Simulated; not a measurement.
**Nudged elastic band run: C3H9BS**

input.yaml

```yaml
crystal:
  periodic: [false, false, false]
  atoms:
    - { symbol: B, position_ang: [-1.035086, -0.809817, 1.940924] }
    - { symbol: C, position_ang: [-0.099123, -1.437803, 0.850687] }
    - { symbol: C, position_ang: [0.595886, -0.429135, -0.069304] }
    - { symbol: S, position_ang: [-0.74957, 0.39992, -1.132402] }
    - { symbol: C, position_ang: [0.25475, 1.828132, -1.842833] }
    - { symbol: H, position_ang: [-0.840334, 0.303318, 2.335942] }
    - { symbol: H, position_ang: [-1.900878, -1.45694, 2.456012] }
    - { symbol: H, position_ang: [-0.610927, -2.209653, 0.25845] }
    - { symbol: H, position_ang: [0.673252, -1.99239, 1.423071] }
    - { symbol: H, position_ang: [1.087455, 0.35894, 0.50984] }
    - { symbol: H, position_ang: [1.322323, -0.892829, -0.743328] }
    - { symbol: H, position_ang: [0.61876, 2.469455, -1.036981] }
    - { symbol: H, position_ang: [1.090362, 1.44593, -2.433516] }
    - { symbol: H, position_ang: [-0.41967, 2.393772, -2.487564] }
basis:
  gaussian: { orbitals: "6-31G" }
hamiltonian:
  xc: b3lyp
  dispersion: d4
neb:
  order_check: false
  images: 7
  f_tol: 0.03
  max_iterations: 60
  final_atoms:
    - { symbol: B, position_ang: [-0.28170893, -0.1721582, 1.65185527] }
    - { symbol: C, position_ang: [0.02477295, -1.81623234, 0.454047] }
    - { symbol: C, position_ang: [0.40143754, -0.7616998, -0.32894948] }
    - { symbol: S, position_ang: [-0.6748754, -0.06649271, -1.61211752] }
    - { symbol: C, position_ang: [-0.02207907, 1.70471516, -1.64160594] }
    - { symbol: H, position_ang: [0.14462597, 0.87819686, 1.23590874] }
    - { symbol: H, position_ang: [-1.47549724, -0.24312265, 1.65432482] }
    - { symbol: H, position_ang: [-0.96057588, -2.25857985, 0.36605297] }
    - { symbol: H, position_ang: [0.76717036, -2.38060524, 1.00459883] }
    - { symbol: H, position_ang: [0.38027482, -0.60871934, 2.55002967] }
    - { symbol: H, position_ang: [1.42295254, -0.39694895, -0.32885955] }
    - { symbol: H, position_ang: [-0.22548146, 2.17384853, -0.6789047] }
    - { symbol: H, position_ang: [1.04786972, 1.70462278, -1.8571437] }
    - { symbol: H, position_ang: [-0.56168592, 2.21407573, -2.44023841] }
  initial_path:
    images:
      - { positions_ang: [[-1.035086, -0.809817, 1.940924], [-0.099123, -1.437803, 0.850687], [0.595886, -0.429135, -0.069304], [-0.74957, 0.39992, -1.132402], [0.25475, 1.828132, -1.842833], [-0.840334, 0.303318, 2.335942], [-1.900878, -1.45694, 2.456012], [-0.610927, -2.209653, 0.25845], [0.673252, -1.99239, 1.423071], [1.087455, 0.35894, 0.50984], [1.322323, -0.892829, -0.743328], [0.61876, 2.469455, -1.036981], [1.090362, 1.44593, -2.433516], [-0.41967, 2.393772, -2.487564]] }
      - { positions_ang: [[-0.99429911, -0.8135757, 1.94872152], [-0.06864246, -1.40770364, 0.8361204], [0.57244345, -0.36715211, -0.08061468], [-0.74809123, 0.43125409, -1.12989447], [0.25100431, 1.80492772, -1.87337363], [-0.75811545, 0.23102234, 2.43849627], [-1.92817259, -1.38243017, 2.35252971], [-0.57971504, -2.16806304, 0.23750535], [0.72965521, -1.94580108, 1.39333006], [0.90374184, 0.16326435, 0.70917636], [1.31783474, -0.81731715, -0.74697622], [0.63788987, 2.46331494, -1.07356646], [1.06763783, 1.39918928, -2.45610082], [-0.41597137, 2.37997019, -2.5263554]] }
      - { positions_ang: [[-0.95351223, -0.81733441, 1.95651904], [-0.03816192, -1.37760428, 0.82155379], [0.5490009, -0.30516923, -0.09192537], [-0.74661246, 0.46258818, -1.12738695], [0.24725862, 1.78172343, -1.90391425], [-0.6758969, 0.15872668, 2.54105055], [-1.95546718, -1.30792035, 2.24904742], [-0.54850307, -2.12647308, 0.2165607], [0.78605843, -1.89921216, 1.36358913], [0.72002868, -0.0324113, 0.90851273], [1.31334649, -0.74180531, -0.75062443], [0.65701974, 2.45717488, -1.11015192], [1.04491366, 1.35244856, -2.47868563], [-0.41227274, 2.36616838, -2.56514679]] }
      - { positions_ang: [[-0.91272534, -0.82109311, 1.96431655], [-0.00768139, -1.34750492, 0.80698719], [0.52555835, -0.24318634, -0.10323605], [-0.74513368, 0.49392227, -1.12487942], [0.24351293, 1.75851915, -1.93445488], [-0.59367835, 0.08643102, 2.64360482], [-1.98276178, -1.23341052, 2.14556513], [-0.51729111, -2.08488313, 0.19561604], [0.84246164, -1.85262324, 1.33384819], [0.53631551, -0.22808695, 1.10784909], [1.30885823, -0.66629346, -0.75427265], [0.67614961, 2.45103481, -1.14673738], [1.02218949, 1.30570784, -2.50127045], [-0.40857412, 2.35236658, -2.60393819]] }
      - { positions_ang: [[-0.87193846, -0.82485182, 1.97211407], [0.02279915, -1.31740556, 0.79242059], [0.5021158, -0.18120346, -0.11454674], [-0.74365491, 0.52525637, -1.1223719], [0.23976724, 1.73531487, -1.9649955], [-0.51145979, 0.01413536, 2.7461591], [-2.01005637, -1.15890069, 2.04208284], [-0.48607914, -2.04329317, 0.17467139], [0.89886485, -1.80603432, 1.30410725], [0.35260235, -0.4237626, 1.30718546], [1.30436997, -0.59078161, -0.75792087], [0.69527948, 2.44489475, -1.18332285], [0.99946531, 1.25896712, -2.52385526], [-0.40487549, 2.33856477, -2.64272959]] }
      - { positions_ang: [[-0.72438107, -0.66167841, 1.89204937], [0.0232926, -1.44211225, 0.70782719], [0.47694623, -0.32632754, -0.16814742], [-0.72646003, 0.3773191, -1.2448083], [0.17430567, 1.72766494, -1.88414811], [-0.34743835, 0.23015074, 2.36859651], [-1.87641659, -0.92995618, 1.94514334], [-0.60470333, -2.09711484, 0.22251679], [0.86594123, -1.94967705, 1.22923015], [0.35952047, -0.47000179, 1.61789651], [1.33401561, -0.54232344, -0.65065554], [0.46508924, 2.3771332, -1.05721831], [1.01156642, 1.37038103, -2.35717737], [-0.4440781, 2.30744251, -2.59210679]] }
      - { positions_ang: [[-0.57682369, -0.49850501, 1.81198467], [0.02378605, -1.56681895, 0.6232338], [0.45177667, -0.47145163, -0.22174811], [-0.70926516, 0.22938183, -1.36724471], [0.10884409, 1.72001501, -1.80330072], [-0.18341691, 0.44616611, 1.99103392], [-1.74277681, -0.70101167, 1.84820383], [-0.72332751, -2.15093651, 0.27036218], [0.8330176, -2.09331978, 1.15435304], [0.36643858, -0.51624097, 1.92860756], [1.36366125, -0.49386528, -0.54339021], [0.23489901, 2.30937164, -0.93111377], [1.02366752, 1.48179495, -2.19049948], [-0.4832807, 2.27632025, -2.541484]] }
      - { positions_ang: [[-0.42926631, -0.3353316, 1.73191997], [0.0242795, -1.69152564, 0.5386404], [0.42660711, -0.61657572, -0.27534879], [-0.69207028, 0.08144456, -1.48968112], [0.04338251, 1.71236509, -1.72245333], [-0.01939547, 0.66218149, 1.61347133], [-1.60913702, -0.47206716, 1.75126432], [-0.84195169, -2.20475818, 0.31820758], [0.80009398, -2.23696251, 1.07947594], [0.3733567, -0.56248016, 2.23931861], [1.3933069, -0.44540711, -0.43612488], [0.00470877, 2.24161009, -0.80500924], [1.03576862, 1.59320886, -2.02382159], [-0.52248331, 2.24519799, -2.4908612]] }
      - { positions_ang: [[-0.28170893, -0.1721582, 1.65185527], [0.02477295, -1.81623234, 0.454047], [0.40143754, -0.7616998, -0.32894948], [-0.6748754, -0.06649271, -1.61211752], [-0.02207907, 1.70471516, -1.64160594], [0.14462597, 0.87819686, 1.23590874], [-1.47549724, -0.24312265, 1.65432482], [-0.96057588, -2.25857985, 0.36605297], [0.76717036, -2.38060524, 1.00459883], [0.38027482, -0.60871934, 2.55002967], [1.42295254, -0.39694895, -0.32885955], [-0.22548146, 2.17384853, -0.6789047], [1.04786972, 1.70462278, -1.8571437], [-0.56168592, 2.21407573, -2.44023841]] }
```

Command:

```bash
$ dft run input.yaml --threads 1 --pin off --max-ram 2048MiB --backend cpu --events-out ev --progress --plain --runs-dir out
```

Output, in part (warnings, iteration lines):

```
NEB end point (image 0): max|allowed force component| = 1.894e-2 eV/Å (the criterion of neb.relax_end_points is 1.000e-2)
NEB end point (image 8): max|allowed force component| = 1.677e-2 eV/Å (the criterion of neb.relax_end_points is 1.000e-2)
NEB iter   1: max|band force component| = 1.163e1 eV/Å  barrier→ = 7.7908 eV  barrier← = 6.7445 eV  Δτ_max = 0.1989 Å  (226 SCF iters)
NEB iter   2: max|band force component| = 5.036e0 eV/Å  barrier→ = 6.1800 eV  barrier← = 5.1337 eV  Δτ_max = 0.2000 Å  (197 SCF iters)
NEB iter   3: max|band force component| = 4.318e0 eV/Å  barrier→ = 5.2034 eV  barrier← = 4.1571 eV  Δτ_max = 0.2000 Å  (192 SCF iters)
NEB iter   4: max|band force component| = 4.669e0 eV/Å  barrier→ = 4.3240 eV  barrier← = 3.2776 eV  Δτ_max = 0.1024 Å  (187 SCF iters)
NEB iter   5: max|band force component| = 2.665e0 eV/Å  barrier→ = 3.9623 eV  barrier← = 2.9160 eV  Δτ_max = 0.2000 Å  (178 SCF iters)
NEB iter   6: max|band force component| = 2.801e0 eV/Å  barrier→ = 3.2116 eV  barrier← = 2.1652 eV  Δτ_max = 0.1006 Å  (187 SCF iters)
NEB iter   7: max|band force component| = 1.778e0 eV/Å  barrier→ = 2.8238 eV  barrier← = 1.7775 eV  Δτ_max = 0.1006 Å  (180 SCF iters)
NEB iter   8: max|band force component| = 1.546e0 eV/Å  barrier→ = 2.5710 eV  barrier← = 1.5247 eV  Δτ_max = 0.1003 Å  (177 SCF iters)
NEB iter   9: max|band force component| = 8.739e-1 eV/Å  barrier→ = 2.5432 eV  barrier← = 1.4968 eV  Δτ_max = 0.2000 Å  (173 SCF iters)
NEB iter  10: max|band force component| = 1.118e0 eV/Å  barrier→ = 2.5015 eV  barrier← = 1.4551 eV  Δτ_max = 0.1001 Å  (184 SCF iters)
NEB iter  11: max|band force component| = 7.054e-1 eV/Å  barrier→ = 2.4003 eV  barrier← = 1.3539 eV  Δτ_max = 0.1024 Å  (167 SCF iters)
NEB iter  12: max|band force component| = 3.977e-1 eV/Å  barrier→ = 2.3466 eV  barrier← = 1.3002 eV  CI = image 6  Δτ_max = 0.1002 Å  (171 SCF iters)
NEB iter  13: max|band force component| = 3.754e-1 eV/Å  barrier→ = 2.3199 eV  barrier← = 1.2736 eV  CI = image 6  Δτ_max = 0.1001 Å  (170 SCF iters)
NEB iter  14: max|band force component| = 3.901e-1 eV/Å  barrier→ = 2.3007 eV  barrier← = 1.2543 eV  CI = image 6  Δτ_max = 0.0996 Å  (166 SCF iters)
NEB iter  15: max|band force component| = 3.474e-1 eV/Å  barrier→ = 2.2829 eV  barrier← = 1.2365 eV  CI = image 6  Δτ_max = 0.1901 Å  (168 SCF iters)
NEB iter  16: max|band force component| = 3.498e-1 eV/Å  barrier→ = 2.2542 eV  barrier← = 1.2078 eV  CI = image 6  Δτ_max = 0.0960 Å  (168 SCF iters)
NEB iter  17: max|band force component| = 2.972e-1 eV/Å  barrier→ = 2.2147 eV  barrier← = 1.1683 eV  CI = image 6  Δτ_max = 0.0970 Å  (170 SCF iters)
NEB iter  18: max|band force component| = 5.798e-1 eV/Å  barrier→ = 2.1762 eV  barrier← = 1.1298 eV  CI = image 6  Δτ_max = 0.0485 Å  (174 SCF iters)
NEB iter  19: max|band force component| = 2.922e-1 eV/Å  barrier→ = 2.1580 eV  barrier← = 1.1117 eV  CI = image 6  Δτ_max = 0.0967 Å  (171 SCF iters)
NEB iter  20: max|band force component| = 2.862e-1 eV/Å  barrier→ = 2.1375 eV  barrier← = 1.0911 eV  CI = image 6  Δτ_max = 0.0953 Å  (175 SCF iters)
NEB iter  21: max|band force component| = 8.933e-1 eV/Å  barrier→ = 2.1130 eV  barrier← = 1.0667 eV  CI = image 6  Δτ_max = 0.0483 Å  (175 SCF iters)
NEB iter  22: max|band force component| = 1.795e-1 eV/Å  barrier→ = 2.1015 eV  barrier← = 1.0552 eV  CI = image 6  Δτ_max = 0.0973 Å  (169 SCF iters)
NEB iter  23: max|band force component| = 1.079e0 eV/Å  barrier→ = 2.0923 eV  barrier← = 1.0460 eV  CI = image 5  Δτ_max = 0.0483 Å  (177 SCF iters)
NEB iter  24: max|band force component| = 9.348e-1 eV/Å  barrier→ = 2.0909 eV  barrier← = 1.0446 eV  CI = image 5  Δτ_max = 0.0969 Å  (168 SCF iters)
NEB iter  25: max|band force component| = 8.915e-1 eV/Å  barrier→ = 2.1486 eV  barrier← = 1.1022 eV  CI = image 5  Δτ_max = 0.1929 Å  (170 SCF iters)
NEB iter  26: max|band force component| = 1.078e0 eV/Å  barrier→ = 2.2046 eV  barrier← = 1.1583 eV  CI = image 5  Δτ_max = 0.1931 Å  (179 SCF iters)
NEB iter  27: max|band force component| = 8.157e-1 eV/Å  barrier→ = 2.1631 eV  barrier← = 1.1167 eV  CI = image 5  Δτ_max = 0.1919 Å  (178 SCF iters)
NEB iter  28: max|band force component| = 5.714e-1 eV/Å  barrier→ = 2.1573 eV  barrier← = 1.1109 eV  CI = image 5  Δτ_max = 0.1915 Å  (189 SCF iters)
NEB iter  29: max|band force component| = 9.157e-1 eV/Å  barrier→ = 2.1553 eV  barrier← = 1.1089 eV  CI = image 5  Δτ_max = 0.0982 Å  (180 SCF iters)
NEB iter  30: max|band force component| = 3.775e-1 eV/Å  barrier→ = 2.1505 eV  barrier← = 1.1042 eV  CI = image 5  Δτ_max = 0.0869 Å  (171 SCF iters)
NEB iter  31: max|band force component| = 3.578e-1 eV/Å  barrier→ = 2.1496 eV  barrier← = 1.1033 eV  CI = image 5  Δτ_max = 0.1230 Å  (173 SCF iters)
NEB iter  32: max|band force component| = 1.456e0 eV/Å  barrier→ = 2.1550 eV  barrier← = 1.1087 eV  CI = image 5  Δτ_max = 0.0608 Å  (173 SCF iters)
NEB iter  33: max|band force component| = 1.930e-1 eV/Å  barrier→ = 2.1513 eV  barrier← = 1.1050 eV  CI = image 5  Δτ_max = 0.0612 Å  (164 SCF iters)
NEB iter  34: max|band force component| = 1.727e-1 eV/Å  barrier→ = 2.1504 eV  barrier← = 1.1040 eV  CI = image 5  Δτ_max = 0.0629 Å  (170 SCF iters)
NEB iter  35: max|band force component| = 2.076e-1 eV/Å  barrier→ = 2.1513 eV  barrier← = 1.1049 eV  CI = image 5  Δτ_max = 0.0628 Å  (170 SCF iters)
NEB iter  36: max|band force component| = 3.156e-1 eV/Å  barrier→ = 2.1503 eV  barrier← = 1.1040 eV  CI = image 5  Δτ_max = 0.0314 Å  (170 SCF iters)
NEB iter  37: max|band force component| = 1.541e-1 eV/Å  barrier→ = 2.1518 eV  barrier← = 1.1054 eV  CI = image 5  Δτ_max = 0.0314 Å  (164 SCF iters)
NEB iter  38: max|band force component| = 1.735e-1 eV/Å  barrier→ = 2.1513 eV  barrier← = 1.1049 eV  CI = image 5  Δτ_max = 0.0317 Å  (170 SCF iters)
NEB iter  39: max|band force component| = 2.036e-1 eV/Å  barrier→ = 2.1488 eV  barrier← = 1.1025 eV  CI = image 5  Δτ_max = 0.0643 Å  (170 SCF iters)
NEB iter  40: max|band force component| = 2.638e-1 eV/Å  barrier→ = 2.1391 eV  barrier← = 1.0928 eV  CI = image 5  Δτ_max = 0.1291 Å  (166 SCF iters)
NEB iter  41: max|band force component| = 3.530e-1 eV/Å  barrier→ = 2.1147 eV  barrier← = 1.0683 eV  CI = image 5  Δτ_max = 0.0629 Å  (171 SCF iters)
NEB iter  42: max|band force component| = 3.812e-1 eV/Å  barrier→ = 2.1023 eV  barrier← = 1.0559 eV  CI = image 5  Δτ_max = 0.0314 Å  (168 SCF iters)
NEB iter  43: max|band force component| = 2.986e-1 eV/Å  barrier→ = 2.0960 eV  barrier← = 1.0496 eV  CI = image 5  Δτ_max = 0.0631 Å  (174 SCF iters)
NEB iter  44: max|band force component| = 3.003e-1 eV/Å  barrier→ = 2.0850 eV  barrier← = 1.0386 eV  CI = image 7  Δτ_max = 0.0628 Å  (173 SCF iters)
NEB iter  45: max|band force component| = 2.122e-1 eV/Å  barrier→ = 2.0822 eV  barrier← = 1.0358 eV  CI = image 5  Δτ_max = 0.0627 Å  (175 SCF iters)
NEB iter  46: max|band force component| = 2.311e-1 eV/Å  barrier→ = 2.0731 eV  barrier← = 1.0268 eV  CI = image 5  Δτ_max = 0.0314 Å  (175 SCF iters)
NEB iter  47: max|band force component| = 7.524e-2 eV/Å  barrier→ = 2.0755 eV  barrier← = 1.0292 eV  CI = image 5  Δτ_max = 0.0629 Å  (176 SCF iters)
NEB iter  48: max|band force component| = 1.953e-1 eV/Å  barrier→ = 2.0824 eV  barrier← = 1.0361 eV  CI = image 5  Δτ_max = 0.0314 Å  (174 SCF iters)
NEB iter  49: max|band force component| = 1.533e-1 eV/Å  barrier→ = 2.0782 eV  barrier← = 1.0319 eV  CI = image 5  Δτ_max = 0.0315 Å  (172 SCF iters)
NEB iter  50: max|band force component| = 9.538e-2 eV/Å  barrier→ = 2.0740 eV  barrier← = 1.0277 eV  CI = image 5  Δτ_max = 0.0315 Å  (172 SCF iters)
NEB iter  51: max|band force component| = 8.715e-2 eV/Å  barrier→ = 2.0710 eV  barrier← = 1.0246 eV  CI = image 5  Δτ_max = 0.0636 Å  (170 SCF iters)
NEB iter  52: max|band force component| = 7.986e-2 eV/Å  barrier→ = 2.0668 eV  barrier← = 1.0204 eV  CI = image 5  Δτ_max = 0.0632 Å  (173 SCF iters)
NEB iter  53: max|band force component| = 1.958e-1 eV/Å  barrier→ = 2.0680 eV  barrier← = 1.0216 eV  CI = image 5  Δτ_max = 0.0314 Å  (174 SCF iters)
NEB iter  54: max|band force component| = 9.401e-1 eV/Å  barrier→ = 2.0667 eV  barrier← = 1.0204 eV  CI = image 7  Δτ_max = 0.0157 Å  (168 SCF iters)
NEB iter  55: max|band force component| = 9.082e-1 eV/Å  barrier→ = 2.0727 eV  barrier← = 1.0264 eV  CI = image 7  Δτ_max = 0.0314 Å  (176 SCF iters)
NEB iter  56: max|band force component| = 2.906e-1 eV/Å  barrier→ = 2.0761 eV  barrier← = 1.0297 eV  CI = image 5  Δτ_max = 0.0629 Å  (175 SCF iters)
NEB iter  57: max|band force component| = 9.597e-1 eV/Å  barrier→ = 2.0782 eV  barrier← = 1.0318 eV  CI = image 7  Δτ_max = 0.1263 Å  (177 SCF iters)
NEB iter  58: max|band force component| = 6.321e-1 eV/Å  barrier→ = 2.1342 eV  barrier← = 1.0879 eV  CI = image 5  Δτ_max = 0.2000 Å  (182 SCF iters)
NEB iter  59: max|band force component| = 3.690e-1 eV/Å  barrier→ = 2.0905 eV  barrier← = 1.0442 eV  CI = image 5  Δτ_max = 0.2000 Å  (171 SCF iters)
NEB iter  60: max|band force component| = 3.501e-1 eV/Å  barrier→ = 2.0712 eV  barrier← = 1.0249 eV  CI = image 5  Δτ_max = 0.1997 Å  (176 SCF iters)
Error: NEB band did not converge after 60 iterations: max|band force component| = 3.50e-1 eV/Å (threshold 3.0e-2); raise `neb.max_iterations` in a new run, which can start from the last band evaluated (`neb.initial_path`, with `crystal.atoms` and `neb.final_atoms` set to its first and last images), …
```

The run ended unconverged. The band didn't meet its force threshold, so its energies are provisional: the largest band force was still 0.35 eV/Å, and over the last iterations the top moved between 2.07 and 2.13 eV. Neighbouring images lie up to 2.2 Å apart, so the band is torn or far too coarse. The orbitals stay closed-shell, which can raise the energy where a bond breaks towards radicals; this wasn't checked here. Limits of this set-up: no polarisation functions.

Final band (atoms are numbered from 1 in the order of the input):

| image | path coordinate (Å) | energy (eV) | C3–H10 (Å) | B1–H10 (Å) |
| --- | --- | --- | --- | --- |
| 0 | 0.00 | 0.00 | 1.09 | 2.81 |
| 1 | 2.20 | 0.03 | 1.09 | 2.81 |
| 2 | 4.39 | 0.03 | 1.09 | 2.88 |
| 3 | 6.59 | 0.12 | 1.09 | 2.74 |
| 4 | 8.79 | 1.09 | 1.22 | 1.66 |
| 5 | 10.98 | 2.07 | 3.06 | 2.81 |
| 6 | 12.81 | 2.04 | 3.69 | 3.01 |
| 7 | 14.63 | 2.07 | 2.59 | 1.43 |
| 8 | 16.45 | 1.05 | 2.88 | 1.20 |

The run took 29 min on 1 thread of Arm Neoverse V1, with other jobs on the host, peak memory 0.16 GiB.
